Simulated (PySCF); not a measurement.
PySCF job for Al2(mu-F)2(OH)4 (Al2F2H4O4), SMILES [OH][Al]([OH])[F].[OH][Al]([OH])[F] (of the two monomers; the molecule is their bridged dimer), neutral, multiplicity 1, PBE-D3(BJ)/def2-SVP. The structure is a stationary point at PBE-D3(BJ)/def2-SVP. The isomer is the one that the SMILES or the coordinates give; other isomers of the formula were not compared. Other conformers were not sampled.

```python
import numpy as np
from pyscf import gto, scf, dft, df
from pyscf.hessian import thermo

mol = gto.M(
    atom='''
    Al   -0.00249479   -1.40997952    0.00000000
    Al    0.00249479    1.40997952    0.00000000
    F     0.00000000    0.00000000    1.18873830
    O     1.55153009   -2.11629209    0.00000000
    H     1.67165933   -3.07721790    0.00000000
    O    -1.44165001   -2.32333405    0.00000000
    H    -2.33726513   -1.95561112    0.00000000
    F     0.00000000    0.00000000   -1.18873830
    O     1.44165001    2.32333405    0.00000000
    H     2.33726513    1.95561112    0.00000000
    O    -1.55153009    2.11629209    0.00000000
    H    -1.67165933    3.07721790    0.00000000
    ''',
    basis='def2-SVP',
    charge=0,
    spin=0,
    max_memory=1600,
    verbose=3,
)
mf = dft.RKS(mol, xc='pbe').density_fit(auxbasis='def2-universal-jkfit')
mf.disp = 'd3bj'
mf.grids.level = 3
mf.conv_tol = 1e-11
mf.max_cycle = 100
mf.kernel()

# analytic Hessian; the response equations are solved on a coarser grid
h, args, fine = mf.Hessian(), (mf.mo_energy, mf.mo_coeff, mf.mo_occ), mf.grids
h.max_memory = max(150, 2.5e-5 * df.make_auxmol(mol, mf.with_df.auxbasis).nao * mol.nelec[0] * (mol.nelec[0] + mol.nao))  # MB; small integral blocks
h1ao = h.make_h1(mf.mo_coeff, mf.mo_occ)
mf.grids = dft.Grids(mol).set(level=1).build(with_non0tab=True)
mo1, mo_e1 = h.solve_mo1(*args, h1ao)
mf.grids = fine
hess = h.hess_elec(*args, mo1, mo_e1, h1ao) + h.hess_nuc()
if mf.do_disp():
    hess += h.get_dispersion()
for i in range(mol.natm):  # the analytic DFT Hessian lacks the response of the grid: restore translational invariance
    hess[i, i] -= hess[i].sum(axis=0)
hess = (hess + hess.transpose(1, 0, 3, 2)) / 2
vib = thermo.harmonic_analysis(mol, hess, imaginary_freq=False)
thermo.dump_normal_mode(mol, vib)
th = thermo.thermo(mf, vib['freq_au'][vib['freq_au'] > 0], 298.15, 101325)
thermo.dump_thermo(mol, th)
g0 = mf.nuc_grad_method().set(verbose=0).kernel()

# dipole derivatives [dipole axis, atom, xyz] from the same response
r, irp = mol.intor('int1e_r'), mol.intor('int1e_irp').reshape(3, 3, mol.nao, mol.nao)
sl, dm0, ok = mol.aoslice_by_atom(), np.array(mf.make_rdm1()), []
dmu = np.einsum('a,xt->xat', mol.atom_charges(), np.eye(3))
for a, (_, _, p0, p1) in enumerate(sl):
    dmu[:, a] += 2 * np.einsum('xtij,ij->xt', irp[:, :, :, p0:p1], dm0.reshape(-1, mol.nao, mol.nao).sum(0)[:, p0:p1])
    for u, c, occ, f in [(mo1, mf.mo_coeff, mf.mo_occ, 4)]:
        dmu[:, a] -= f * np.einsum('tui,xuv,vi->xt', u[a], r, c[:, occ > 0], optimize=True)
L = vib['norm_mode']
ir = 974.8801 * (np.einsum('xat,kat->kx', dmu, L) ** 2).sum(1)       # km/mol
apt = np.einsum('xax->a', dmu) / 3
print('mode   freq/cm-1   IR/(km/mol)')
for k, w in enumerate(vib['freq_wavenumber']):
    print(f'{k + 1:4d} {w:11.2f} {ir[k]:13.3f}')
print('max |gradient| / (hartree/bohr):', abs(g0).max())
print('APT charges:', apt.round(4))
```

It prints:

```
[...]
       3   O                 0.00  0.00  0.01   -0.00 -0.00 -0.01    0.00  0.00  0.07
       4   H                 0.00  0.00  0.53   -0.00 -0.00 -0.43    0.00  0.00  0.06
       5   O                -0.00  0.00  0.05    0.00 -0.00  0.07   -0.00  0.00  0.05
       6   H                -0.00  0.00 -0.37    0.00 -0.00 -0.13   -0.00  0.00  0.18
       7   F                -0.00 -0.00 -0.03    0.10  0.02 -0.00   -0.01  0.05 -0.00
       8   O                -0.00  0.00  0.05    0.00 -0.00 -0.07   -0.00 -0.00 -0.05
       9   H                -0.00  0.00 -0.37   -0.00 -0.00  0.13   -0.00 -0.00 -0.18
      10   O                 0.00  0.00  0.01   -0.00  0.00  0.01   -0.00  0.00 -0.07
      11   H                 0.00  0.00  0.53   -0.00 -0.00  0.43    0.00  0.00 -0.06
Mode                                12                  13                  14
Irrep
Freq [cm^-1]                      301.6979            358.5511            445.4893
Reduced mass [au]                   7.6982              5.7790             14.0079
Force const [Dyne/A]                0.4128              0.4377              1.6379
Char temp [K]                     434.0761            515.8752            640.9599
Normal mode                   x     y     z       x     y     z       x     y     z
       0  Al                -0.05 -0.00  0.00   -0.00  0.09 -0.00   -0.00  0.00 -0.06
       1  Al                -0.05 -0.00 -0.00    0.00 -0.09  0.00   -0.00  0.00  0.06
       2   F                 0.12 -0.00  0.00    0.00 -0.00  0.07   -0.00  0.14 -0.00
       3   O                -0.03  0.06 -0.00   -0.05  0.01  0.00   -0.00  0.00 -0.01
       4   H                 0.06  0.07  0.00   -0.20 -0.01 -0.00    0.00  0.00 -0.11
       5   O                -0.03 -0.05 -0.00    0.07  0.03  0.00    0.00 -0.00 -0.01
       6   H                -0.07 -0.16 -0.00   -0.01 -0.16 -0.00   -0.00 -0.00  0.02
       7   F                 0.12 -0.00 -0.00    0.00 -0.00 -0.07    0.00 -0.14  0.00
       8   O                -0.03 -0.05  0.00   -0.07 -0.03 -0.00    0.00  0.00  0.01
       9   H                -0.07 -0.16  0.00    0.01  0.16  0.00   -0.00 -0.00 -0.02
      10   O                -0.03  0.06  0.00    0.05 -0.01  0.00   -0.00  0.00  0.01
      11   H                 0.06  0.07 -0.00    0.20  0.01  0.00   -0.00 -0.00  0.11
Mode                                15                  16                  17
Irrep
Freq [cm^-1]                      525.6083            544.2407            562.3910
Reduced mass [au]                   2.8778              2.9477             22.0337
Force const [Dyne/A]                0.4684              0.5144              4.1060
Char temp [K]                     756.2333            783.0412            809.1554
Normal mode                   x     y     z       x     y     z       x     y     z
       0  Al                 0.00 -0.03 -0.00   -0.00  0.01 -0.00    0.00 -0.00 -0.10
       1  Al                 0.00 -0.03  0.00    0.00 -0.01 -0.00    0.00 -0.00 -0.10
       2   F                 0.01  0.10  0.00    0.00  0.00 -0.12   -0.00  0.00  0.11
       3   O                 0.02 -0.01 -0.00   -0.01  0.01 -0.00    0.00 -0.00  0.02
       4   H                 0.08 -0.01  0.00   -0.00  0.01  0.00    0.00  0.00 -0.01
       5   O                -0.04 -0.07 -0.00    0.03  0.06  0.00    0.00  0.00  0.02
       6   H                 0.12  0.36  0.00   -0.13 -0.36 -0.00   -0.00 -0.00 -0.02
       7   F                 0.01  0.10 -0.00    0.00  0.00  0.12   -0.00  0.00  0.11
       8   O                -0.04 -0.07  0.00   -0.03 -0.06 -0.00    0.00  0.00  0.02
       9   H                 0.12  0.36  0.00    0.13  0.36  0.00   -0.00 -0.00 -0.02
      10   O                 0.02 -0.01 -0.00    0.01 -0.01  0.00    0.00 -0.00  0.02
      11   H                 0.08 -0.01  0.00    0.00 -0.01  0.00    0.00  0.00 -0.01
Mode                                18                  19                  20
Irrep
Freq [cm^-1]                      564.6308            577.5852            592.5559
Reduced mass [au]                   1.7544              1.6615              1.5241
Force const [Dyne/A]                0.3295              0.3266              0.3153
Char temp [K]                     812.3780            831.0165            852.5560
Normal mode                   x     y     z       x     y     z       x     y     z
       0  Al                -0.00  0.05 -0.00   -0.00  0.04  0.00    0.01  0.02 -0.00
       1  Al                -0.00  0.05 -0.00    0.00 -0.04  0.00   -0.01 -0.02 -0.00
       2   F                 0.01 -0.08 -0.00   -0.00  0.00 -0.08   -0.00 -0.00 -0.01
       3   O                -0.01  0.03  0.00   -0.02  0.03  0.00   -0.09 -0.02 -0.00
       4   H                -0.26 -0.01 -0.00   -0.28 -0.01 -0.00    0.53  0.08  0.00
       5   O                 0.01 -0.04  0.00    0.02 -0.03 -0.00    0.04 -0.00  0.00
       6   H                 0.18  0.41  0.00    0.19  0.42  0.00    0.09  0.14  0.00
       7   F                 0.01 -0.08  0.00   -0.00  0.00  0.08   -0.00 -0.00  0.01
       8   O                 0.01 -0.04  0.00   -0.02  0.03  0.00   -0.04  0.00 -0.00
       9   H                 0.18  0.41 -0.00   -0.19 -0.42  0.00   -0.09 -0.14  0.00
      10   O                -0.01  0.03  0.00    0.02 -0.03 -0.00    0.09  0.02  0.00
      11   H                -0.26 -0.01 -0.00    0.28  0.01  0.00   -0.53 -0.08 -0.00
Mode                                21                  22                  23
Irrep
Freq [cm^-1]                      596.2048            789.2392            829.8370
Reduced mass [au]                   1.5399              5.4689              7.4342
Force const [Dyne/A]                0.3225              2.0071              3.0163
Char temp [K]                     857.8060           1135.5396           1193.9507
Normal mode                   x     y     z       x     y     z       x     y     z
       0  Al                 0.01  0.02  0.00    0.00 -0.08  0.00    0.00  0.09 -0.00
       1  Al                 0.01  0.02 -0.00    0.00 -0.08  0.00   -0.00 -0.09  0.00
       2   F                -0.00 -0.02  0.00    0.00  0.02  0.00    0.00  0.00 -0.02
       3   O                -0.09 -0.02 -0.00   -0.08  0.05 -0.00    0.07 -0.05 -0.00
       4   H                 0.53  0.08  0.00   -0.22  0.03  0.00    0.19 -0.03  0.00
       5   O                 0.04 -0.00  0.00    0.08  0.04 -0.00   -0.07 -0.05  0.00
       6   H                 0.09  0.14  0.00    0.10  0.09  0.00   -0.08 -0.05 -0.00
       7   F                -0.00 -0.02 -0.00    0.00  0.02 -0.00    0.00  0.00  0.02
       8   O                 0.04 -0.00 -0.00    0.08  0.04 -0.00    0.07  0.05  0.00
       9   H                 0.09  0.14 -0.00    0.10  0.09  0.00    0.08  0.05 -0.00
      10   O                -0.09 -0.02 -0.00   -0.08  0.05 -0.00   -0.07  0.05  0.00
      11   H                 0.53  0.08  0.00   -0.22  0.03  0.00   -0.19  0.03 -0.00
Mode                                24                  25                  26
Irrep
Freq [cm^-1]                      942.2885            955.8513           3837.0797
Reduced mass [au]                   8.8315              8.6984              1.0675
Force const [Dyne/A]                4.6201              4.6824              9.2603
Char temp [K]                    1355.7434           1375.2572           5520.7034
Normal mode                   x     y     z       x     y     z       x     y     z
       0  Al                -0.10  0.00  0.00    0.10  0.00 -0.00    0.00 -0.00  0.00
       1  Al                 0.10 -0.00 -0.00    0.10  0.00  0.00    0.00  0.00  0.00
       2   F                -0.00  0.00  0.00   -0.01 -0.00  0.00    0.00 -0.00 -0.00
       3   O                 0.07 -0.04  0.00   -0.07  0.04 -0.00   -0.00  0.01  0.00
       4   H                 0.11 -0.04 -0.00   -0.10  0.04 -0.00    0.02 -0.15 -0.00
       5   O                 0.07  0.03  0.00   -0.07 -0.03 -0.00    0.00 -0.00  0.00
       6   H                 0.10  0.10  0.00   -0.11 -0.11 -0.00   -0.05  0.02 -0.00
       7   F                -0.00  0.00 -0.00   -0.01 -0.00 -0.00    0.00 -0.00  0.00
       8   O                -0.07 -0.03 -0.00   -0.07 -0.03  0.00   -0.03  0.01 -0.00
       9   H                -0.10 -0.10 -0.00   -0.11 -0.11 -0.00    0.46 -0.18 -0.00
      10   O                -0.07  0.04 -0.00   -0.07  0.04  0.00   -0.01  0.05 -0.00
      11   H                -0.11  0.04 -0.00   -0.10  0.04 -0.00    0.12 -0.81 -0.00
Mode                                27                  28                  29
Irrep
Freq [cm^-1]                     3837.0931           3837.2385           3838.2617
Reduced mass [au]                   1.0675              1.0682              1.0683
Force const [Dyne/A]                9.2604              9.2670              9.2726
Char temp [K]                    5520.7227           5520.9318           5522.4040
Normal mode                   x     y     z       x     y     z       x     y     z
       0  Al                 0.00  0.00  0.00   -0.00 -0.00 -0.00   -0.00  0.00 -0.00
       1  Al                -0.00 -0.00 -0.00   -0.00 -0.00  0.00    0.00 -0.00 -0.00
       2   F                 0.00 -0.00  0.00   -0.00 -0.00 -0.00   -0.00 -0.00  0.00
       3   O                -0.01  0.05  0.00   -0.00  0.02  0.00    0.00 -0.03 -0.00
       4   H                 0.12 -0.80 -0.00    0.04 -0.25 -0.00   -0.06  0.43  0.00
       5   O                -0.03  0.01  0.00    0.04 -0.01 -0.00   -0.03  0.01 -0.00
       6   H                 0.46 -0.18 -0.00   -0.60  0.23 -0.00    0.49 -0.19  0.00
       7   F                 0.00 -0.00 -0.00   -0.00 -0.00  0.00   -0.00 -0.00 -0.00
       8   O                 0.01 -0.00 -0.00    0.04 -0.01  0.00    0.03 -0.01 -0.00
       9   H                -0.17  0.07 -0.00   -0.57  0.22 -0.00   -0.50  0.19  0.00
      10   O                 0.00 -0.00 -0.00   -0.00  0.02  0.00   -0.00  0.03 -0.00
      11   H                -0.00  0.01 -0.00    0.04 -0.28 -0.00    0.06 -0.43  0.00
temperature 298.1500 [K]
pressure 101325.00 [Pa]
Rotational constants [GHz] 2.36306 1.00312 0.82810
Symmetry number 2
Zero-point energy (ZPE) 0.05915 [Eh]   155294.126 [J/mol]
                           tot       elec      trans        rot        vib
Entropy [J/mol/K]       457.082      0.000    172.041    117.595    167.446
Cv [J/mol/K]            179.224      0.000     12.472     12.472    154.280
Cp [J/mol/K]            187.538      0.000     20.786     12.472    154.280
Internal energy [J/mol]                      3718.434   3718.434 181452.842
Internal energy [Eh]   -986.89222  -986.96416
Enthalpy [J/mol]                             6197.391   3718.434 181452.842
Enthalpy [Eh]          -986.89127
Gibbs free energy [J/mol]                  -45096.595 -31342.576 131528.885
Gibbs free energy [Eh] -986.94318
mode   freq/cm-1   IR/(km/mol)
   1       37.01         1.948
   2       71.26        66.597
   3       78.25         0.000
   4      160.99         0.000
   5      180.58         0.000
   6      188.50       337.515
   7      194.90        60.810
   8      203.75         0.000
   9      212.63        60.409
  10      213.57         0.010
  11      232.35         0.000
  12      253.52         0.000
  13      301.70        49.382
  14      358.55         0.000
  15      445.49         0.000
  16      525.61        57.133
  17      544.24         0.000
  18      562.39       199.067
  19      564.63       447.277
  20      577.59         0.000
  21      592.56         0.001
  22      596.20       347.931
  23      789.24       257.136
  24      829.84         0.000
  25      942.29         0.000
  26      955.85       247.724
  27     3837.08       139.821
  28     3837.09        89.491
  29     3837.24       104.050
  30     3838.26         0.006
max |gradient| / (hartree/bohr): 0.00014742870395940017
APT charges: [ 1.7593  1.7593 -0.7222 -0.8081  0.2967 -0.8226  0.2967 -0.7222 -0.8226
  0.2967 -0.8081  0.2967]
```

The run converged.
